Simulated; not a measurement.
A set of 12 reactions (ligand exchange), with CCSD(T)/CBS values in kJ/mol:

```
                                                                                   reaction      ΔE
  `[F][GeH2][O][SiH3]` + `[OH][In]([SH])[Cl]` → `[SiH3][O][In]([SH])[Cl]` + `[OH][GeH2][F]`    -2.3
`O[Si@@H]1[SiH2][Si@H]1[SiH3]` + `C[SiH](O)S` → `C[SiH](S)O[SiH3]` + `O[SiH]1[SiH2][SiH2]1`   -79.7
                        `C[SiH2]OC(F)(F)F` + `CN[SiH3]` → `C[SiH2]N(C)[SiH3]` + `OC(F)(F)F`    36.0
                                        `C[SiH2]OC(F)(F)F` + PH₃ → `C[SiH2]P` + `OC(F)(F)F`    75.1
                                  `N=C=C[SiH2][GeH3]` + NH₃ → `[NH2][GeH3]` + `N=C=C[SiH3]`    23.1
                             `[SiH3][O][ZnH]` + `[OH][GeH3]` → `[ZnH][O][GeH3]` + `O[SiH3]`    12.4
                                            `C=C([SiH3])BC` + `NCS` → `CBSCN` + `C=C[SiH3]`   -90.2
                                        `C[CH]([GeH3])Br` + CH₃NH₂ → `C[NH][GeH3]` + `CCBr`   -15.3
     `[BH2][AlH][CH2][SiH3]` + `O[SiH](O)[SiH3]` → `BO[SiH](O)[SiH3]` + `[AlH2][CH2][SiH3]`  -167.4
                       `[SiH3]B1CN1` + `C[CH2][AlH][OH]` → `C[CH2][AlH][O][SiH3]` + `B1CN1`  -111.1
                                          `O[SiH2][SiH2]Cl` + PH₃ → `P[SiH2]Cl` + `O[SiH3]`   -26.9
                             `[BH2][AlH][CH2][SiH3]` + CH₃OH → `[BH2][AlH][O]C` + `C[SiH3]`  -124.0
```

Program: an electronic-structure code. Geometries: PBE0-D4/def2-TZVP. ΔE: electronic, gas phase. CCSD(T)/CBS adds triple-zeta CCSD(T) − MP2 to the extrapolated MP2 energy (def2 sets, frozen cores). This one scheme is used for every species. Functionals use def2-TZVPP. B3LYP here is the variant with VWN-RPA as its local correlation; programs differ in this. Elements past krypton have def2 core potentials. For Br, Ge, In outer-core shells are correlated without core-valence functions, which leaves a few kJ/mol of doubt a bond. Scalar relativity is left out up to krypton. One conformer a species, not always the lowest.

**Question.** Give the mean, mean absolute and largest difference (level minus CCSD(T)/CBS, kJ/mol) for: PBE-D4, r2SCAN-D4, PBE0-D4, B3LYP-D4, ωB97X-V, PBE, PBE0, HF/def2-TZVPP, MP2/def2-TZVPP, SCS-MP2/def2-TZVPP, CCSD/def2-TZVPP, HF/def2-QZVPP, SCS-MP2/def2-QZVPP, MP2/CBS(def2). (Estimate.)

**Answer.** Computed: 
| level | mean | mean absolute | largest |
| --- | --- | --- | --- |
| PBE-D4 | 4.4 | 10.0 | 25.6 |
| r2SCAN-D4 | 0.2 | 3.7 | -9.4 |
| PBE0-D4 | 2.8 | 6.8 | 16.7 |
| B3LYP-D4 | -1.0 | 3.4 | -7.0 |
| ωB97X-V | -0.3 | 2.4 | -6.1 |
| PBE | 4.3 | 10.1 | 26.2 |
| PBE0 | 2.6 | 6.9 | 17.1 |
| HF/def2-TZVPP | -6.7 | 14.7 | -30.9 |
| MP2/def2-TZVPP | -3.2 | 3.5 | -7.9 |
| SCS-MP2/def2-TZVPP | -4.0 | 5.3 | -11.9 |
| CCSD/def2-TZVPP | -1.1 | 2.8 | -5.7 |
| HF/def2-QZVPP | -7.0 | 15.8 | -33.2 |
| SCS-MP2/def2-QZVPP | -3.7 | 5.4 | -11.2 |
| MP2/CBS(def2) | -2.5 | 2.8 | -6.9 |

The largest T1 diagnostic in the set is 0.016, for `[SiH3][O][ZnH]` (customary mark 0.02).

CCSD(T)/CBS is a level of theory with its own doubt, and the functionals carry their triple-zeta basis error, so these figures describe this set and don't rank the functionals.

Wall times of runs on species here (4 to 16 atoms): PBE-D4/def2-TZVPP single point (43 runs), 0.4 to 7 s each on 2 to 4 threads, plus one NVIDIA H100 GPU for 2 of the runs; B3LYP-D4/def2-TZVPP single point (43 runs), 0.55 to 11 s each on 2 to 4 threads, plus one NVIDIA H100 GPU for 2 of the runs; wB97X-V/def2-TZVPP single point (43 runs), 1 to 17 s each on 2 to 4 threads, plus one NVIDIA H100 GPU for 2 of the runs; MP2/def2-QZVPP single point (32 runs), 3.9 to 55 s each on 2 to 4 threads, plus one NVIDIA H100 GPU for 4 of the runs; CCSD(T)/def2-QZVPP single point (8 runs), 3.1 s to 8.6 min each on 2 to 4 threads, plus one NVIDIA H100 GPU for 3 of the runs; PBE0-D4/def2-TZVP vibrational analysis (33 runs), 7.5 s to 3.5 min each on 2 to 4 threads, plus one NVIDIA H100 GPU for 2 of the runs. They ran on various AMD EPYC, Arm Neoverse and Intel Xeon processors (where recorded). Some hosts and some GPUs were shared, so the times are rough. The program was a development build.
